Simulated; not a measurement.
Input:

Input:
```yaml
crystal:
  periodic: [false, false, false]
  atoms:
    - {symbol: Nb, position_ang: [0.11049994, -0.10451689, -0.22926651]}
    - {symbol: O, position_ang: [-1.43258681, -0.80977544, 0.22093357]}
    - {symbol: O, position_ang: [-0.52120919, 1.50638418, -0.41412840]}
    - {symbol: F, position_ang: [1.23331892, -0.14307527, 1.21616508]}
basis:
  gaussian:
    orbitals: def2-SVPD
total_charge: 1
magnetization: {spin_polarized: true, initial_magnetization: 1}
correlation: {method: ccsd_t, electrons: outside_noble_gas}
```

Question: What final total energy does it print?

Answer: -305.83121 Eh (CCSD(T)/def2-SVPD). The basis has 103 functions.

The spin state was set by rule; other spins were not relaxed.

The determinant is spin-contaminated: <S^2> is 1.24 against 0.75 for a pure state.
